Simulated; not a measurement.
Results of a calculation; reference values are marked as such.
Th48+, 42 electrons, occupied as [Kr] 4d6.

Code: a radial shooting solver on a logarithmic mesh with Libxc functionals. Model: Dirac Kohn-Sham, PBE, spin-unpolarised, spherical densities, finite nucleus; open shells fill j = l - 1/2 first; Fermi nuclear charge, rms radius 5.7848 fm.

Energy parts (eV):
total: -678447.90
kinetic: 829323.85
electron-nucleus: -1641326.64
Hartree: 143438.13
exchange-correlation: -9883.26

Orbitals (lengths in bohr, moments of r in powers of bohr; r(max) is where P^2 peaks):
| orbital | occ. | eigenvalue (eV) | <r^2> | <r> | <1/r> | r(max) | small-component weight |
|---|---|---|---|---|---|---|---|
| 1s1/2 | 2 | -112006.7 | 0.0002788 | 0.01411 | 117.8 | 0.008453 | 1.21e-01 |
| 2s1/2 | 2 | -22657.17 | 0.004118 | 0.05846 | 29.66 | 0.05021 | 2.84e-02 |
| 2p1/2 | 2 | -21936.31 | 0.002848 | 0.04745 | 29.64 | 0.03601 | 2.85e-02 |
| 2p3/2 | 4 | -18502.57 | 0.004013 | 0.05739 | 22.22 | 0.04469 | 2.43e-02 |
| 3s1/2 | 2 | -7376.019 | 0.02615 | 0.1508 | 10.93 | 0.1410 | 9.89e-03 |
| 3p1/2 | 2 | -7051.513 | 0.02349 | 0.1417 | 10.84 | 0.1306 | 9.84e-03 |
| 3p3/2 | 4 | -6247.483 | 0.02929 | 0.1589 | 8.893 | 0.1475 | 8.66e-03 |
| 3d3/2 | 4 | -5732.705 | 0.02197 | 0.1371 | 8.772 | 0.1136 | 8.50e-03 |
| 3d5/2 | 6 | -5566.838 | 0.02349 | 0.1422 | 8.372 | 0.1181 | 8.20e-03 |
| 4s1/2 | 2 | -3313.899 | 0.1066 | 0.3075 | 5.103 | 0.3022 | 4.21e-03 |
| 4p1/2 | 2 | -3168.950 | 0.1044 | 0.3031 | 5.022 | 0.2967 | 4.13e-03 |
| 4p3/2 | 4 | -2913.436 | 0.1229 | 0.3293 | 4.357 | 0.3244 | 3.74e-03 |
| 4d3/2 | 4 | -2687.131 | 0.1152 | 0.3170 | 4.232 | 0.3075 | 3.57e-03 |
| 4d5/2 | 2 | -2634.855 | 0.1203 | 0.3242 | 4.094 | 0.3149 | 3.48e-03 |

The highest occupied level is 4d5/2 at -2634.9 eV. Summed over all electrons, <r^2> = 2.091 bohr^2, which gives a Langevin (diamagnetic) susceptibility term of -1.66 x 10^-6 cm^3/mol.

Time and hardware: the calculation behind this took 0.09 s (wall time) on one thread (processor not recorded).
